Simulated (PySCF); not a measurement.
## A survey of $^{29}$Si NMR shifts

[PySCF 2.14.0 with density-fitted response routines: PBE0/pcSseg-1 with gauge-including orbitals; geometry: GFN2-xTB; one conformer; no relativistic terms; rapidly exchanging positions averaged; no solvent model]

Shieldings were converted by a linear fit to measured shifts: $^{29}$Si (scatter 8.9 ppm rms, 25.8 ppm with the 6 outliers that the fit left out vs TMS, solution or neat liquid). Occasional misses reach two or three times the rms, and more in compound classes unlike the fitted ones.

Task: Give the $^{29}$Si shifts of `CC(C)[SiH2]C#C[SiH3]`, `[SiH3]OCC1(Cl)CC1`, `C[C@]12C[C@H](C1)[SiH2][SiH2]2`, `CO/C(=C/Cl)C[SiH3]`, `C=CC/C([SiH3])=C/[SiH3]`, `F/C([SiH3])=C\C[SiH2]Cl`.

Result: 
```tsv
compound	environment	δ (ppm)
[CH3:1][CH:2]([CH3:3])[SiH2:4][C:5]#[C:6][SiH3:7]	Si4: silicon bonded to 2 C, 2 H	-54.0
[CH3:1][CH:2]([CH3:3])[SiH2:4][C:5]#[C:6][SiH3:7]	Si7: silicon bonded to C, 3 H	-89.2
[SiH3]OCC1(Cl)CC1	silicon bonded to O, 3 H	-35.5
[CH3:1][C@:2]12[CH2:3][C@H:4]([CH2:5]1)[SiH2:6][SiH2:7]2	Si6: silicon bonded to C, Si, 2 H, in a 5-membered ring	-57.2
[CH3:1][C@:2]12[CH2:3][C@H:4]([CH2:5]1)[SiH2:6][SiH2:7]2	Si7: silicon bonded to C, Si, 2 H, in a 5-membered ring	-59.2
CO/C(=C/Cl)C[SiH3]	silicon bonded to C, 3 H	-67.3
[CH2:1]=[CH:2][CH2:3]/[C:4]([SiH3:5])=[CH:6]/[SiH3:7]	Si5: silicon bonded to C, 3 H	-73.1
[CH2:1]=[CH:2][CH2:3]/[C:4]([SiH3:5])=[CH:6]/[SiH3:7]	Si7: silicon bonded to C, 3 H	-78.4
[F:1]/[C:2]([SiH3:3])=[CH:4]\[CH2:5][SiH2:6][Cl:7]	Si6: silicon bonded to C, Cl, 2 H	-17.0
[F:1]/[C:2]([SiH3:3])=[CH:4]\[CH2:5][SiH2:6][Cl:7]	Si3: silicon bonded to C, 3 H	-72.6
```

Timing: 6 timed runs behind this (PBE0/pcSseg-1 NMR shielding; inputs of 15 to 19 atoms) took 28 to 73 s of wall time each (median 56 s), on one thread of Arm Neoverse N1 or Arm Neoverse V1. The hosts were shared with other jobs.
